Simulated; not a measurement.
Cost and result up the ladder for cis-NiMe2(CO)2 (C₄H₆NiO₂) (13 atoms). The state is a singlet with charge 0. Geometry: PBE-D4/def2-SVP.

```xyz
13

C     0.1599   -0.4697   -1.5247
C    -0.0703   -1.2091    1.0508
C    -0.2840    1.2544    1.7830
C     0.1093    2.0211   -0.8583
Ni   -0.0307    0.5751    0.1624
O    -0.4622    1.6457    2.8544
O     0.2183    2.9291   -1.5628
H    -0.8577   -0.8611   -1.7309
H     0.8489   -1.3170   -1.3487
H     0.5051    0.1021   -2.4078
H    -0.6778   -1.9030    0.4399
H    -0.4448   -1.2191    2.0927
H     0.9861   -1.5485    1.0500
```

The program on 4 threads of AMD EPYC 7B13 on a shared host. Times are rough, and most runs start from the orbitals of an earlier one. No level here is sound enough to serve as a yardstick. Binding counts from free atoms at the same level (C triplet, Ni triplet, O triplet, H doublet; other spins of the atoms weren't run), without zero-point energy or a counterpoise term.

Correlated methods freeze 11 core orbitals; core or outer-core shells of Ni are correlated, in sets that lack core-valence functions. The rows differ in basis, and correlated rows in double-zeta sets carry the largest basis error. No other spin state of charge 0 was run.

Run but left out: BHLYP-D4/def2-TZVP (restricted singlet, unstable in another Hartree–Fock run and untested here); HF/def2-TZVP, MP2/def2-TZVP (restricted singlet, unstable towards broken spin symmetry).

Correlated methods converge slowly with the basis, most of all in double-zeta sets.

```csv
level,functions,wall time,binding energy per atom (eV),remarks
PBE-D4/def2-SVP,145,1.7 s,4.63,restricted SCF unstable in HF
PBE0-D4/def2-SVP,145,2.2 s,4.35,restricted SCF unstable in HF
PBE-D4/def2-TZVP (with forces),267,3.5 s,4.52,restricted SCF unstable in HF
PBE0-D4/def2-TZVP,267,6 s,4.28,restricted SCF unstable in HF
r2SCAN-D4/def2-TZVP,267,6 s,4.38,restricted SCF unstable in HF
r2SCAN0-D4/def2-TZVP,267,7 s,4.16,restricted SCF unstable in HF
CCSD(T)/def2-SVP,145,45 s,4.12,"large T1 (0.050), restricted SCF unstable in HF"
```
